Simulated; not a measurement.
Reaction (cleavage of the Al–Si bond): `[CH3][Al]([OH])[SiH2]F` + NH₃ → `[CH3][Al]([NH2])[OH]` + `F[SiH3]`

Program: an electronic-structure code. Geometries: PBE0-D4/def2-TZVP. ΔE: electronic, gas phase. CBS: MP2 limit from def2 TZ/QZ plus the TZ coupled-cluster correction, frozen cores. This one scheme is used for every species. DFT in def2-TZVPP. B3LYP here is the variant with VWN-RPA as its local correlation; programs differ in this. HSE06 is defined as in plane-wave codes. One conformer a species, not always the lowest.

`[CH3][Al]([OH])[SiH2]F`:

```xyz
11

C     1.081   -1.407    1.059
Al   -0.140    0.018    0.560
O    -1.079    0.738    1.780
Si   -0.450    0.889   -1.733
F    -1.557    2.069   -1.695
H     1.037   -1.613    2.132
H     2.115   -1.152    0.805
H     0.848   -2.335    0.526
H    -1.700    1.444    1.605
H    -0.940   -0.129   -2.708
H     0.784    1.476   -2.332
```

NH₃:

Z-matrix (Å, degrees):
```
N
H 1 1.013
H 1 1.013 2 107.1
H 1 1.013 2 107.1 3 -114.5
```

`[CH3][Al]([NH2])[OH]`:

Z-matrix (Å, degrees):
```
C
Al 1 1.941
H 1 1.094 2 111.0
H 1 1.094 2 110.9 3 -118.4
H 1 1.093 2 112.4 3 120.9
N 2 1.771 1 121.8 3 -125.2
O 2 1.701 1 118.1 3 54.9
H 6 1.007 2 123.8 1 0.2
H 6 1.006 2 126.3 1 -179.7
H 7 0.955 2 124.7 1 179.5
```

`F[SiH3]`:

Cartesian coordinates in Å:
```
F 0.808 1.288 0.348
Si -0.021 -0.033 -0.009
H 0.630 -1.186 0.657
H -0.009 -0.208 -1.480
H -1.408 0.139 0.484
```

```tsv
level	ΔE (kcal/mol)	difference from CCSD(T)/CBS
LDA (SPW92)	-19.5	4.1
revPBE-D4	-18.2	5.4
BLYP-D4	-21.8	1.8
r2SCAN-D4	-22.5	1.1
B97M-V	-22.4	1.2
PBE0-D4	-19.5	4.1
B3LYP-D4	-22.8	0.8
r2SCANh-D4	-22.7	0.9
HSE06-D4	-19.5	4.1
BHLYP-D4	-24.4	-0.8
CAM-B3LYP-D4	-24.4	-0.8
ωB97X-V	-22.6	1.0
ωB97M-V	-24.2	-0.6
PBE-QIDH	-22.8	0.8
PBE	-18.1	5.5
revPBE	-17.6	6.0
BLYP	-22.0	1.6
r2SCAN	-22.6	1.0
PBE0	-19.8	3.8
B3LYP	-23.2	0.4
r2SCANh	-22.9	0.7
r2SCAN0	-23.2	0.4
HSE06	-19.8	3.8
BHLYP	-25.2	-1.6
CAM-B3LYP	-24.8	-1.2
LC-ωPBE	-22.2	1.4
RPA@PBE/def2-TZVPP	-23.2	0.4
HF/def2-SVP	-26.5	-2.9
MP2/def2-SVP	-26.3	-2.7
CCSD(T)/def2-SVP	-24.2	-0.6
HF/def2-TZVPP	-26.9	-3.3
MP2/def2-TZVPP	-25.9	-2.3
SCS-MP2/def2-TZVPP	-26.0	-2.4
CCSD/def2-TZVPP	-24.1	-0.5
HF/def2-QZVPP	-27.2	-3.6
MP2/def2-QZVPP	-26.0	-2.4
SCS-MP2/def2-QZVPP	-26.1	-2.5
HF/CBS(def2)	-27.2	-3.6
MP2/CBS(def2)	-25.9	-2.3
CCSD/CBS(def2)	-24.1	-0.5
CCSD(T)/CBS	-23.6	0
```

Largest T1 diagnostic among the species: 0.012.

Leaving LDA and LC-ωPBE aside and taking each functional with its dispersion term where it has one, the values, not all of them listed here, spread over 6.6 kcal/mol, from BHLYP-D4 to PBE-D4. LDA lies −1.4 kcal/mol from PBE without D4. From BLYP to BHLYP (50 % exact exchange), in def2-TZVPP and without D4, ΔE moves by −3.2 kcal/mol.

CCSD(T)/CBS has its own doubt, a few kJ/mol and more with outer-core shells, so smaller differences from it don't rank the levels.

Wall times of runs on species here (4 to 11 atoms): HSE06-D4/def2-TZVPP single point, 0.7 s on 2 threads; BHLYP-D4/def2-TZVPP single point (4 runs), 0.65 to 2.7 s each on 2 to 4 threads; PBE-D4/def2-TZVPP single point (4 runs), 0.65 to 2.7 s each on 2 to 4 threads; r2SCAN-D4/def2-TZVPP single point (4 runs), 1.4 to 4.8 s each on 2 to 4 threads; CCSD(T)/def2-QZVPP single point (2 runs), 10 to 13 s each on 2 threads; PBE0-D4/def2-TZVP vibrational analysis (4 runs), 7.5 s to 2.2 min each on 2 to 4 threads. They ran on AMD EPYC 7R13 or Arm Neoverse V1 (where recorded). Some hosts were shared, so the times are rough. The program was a development build.
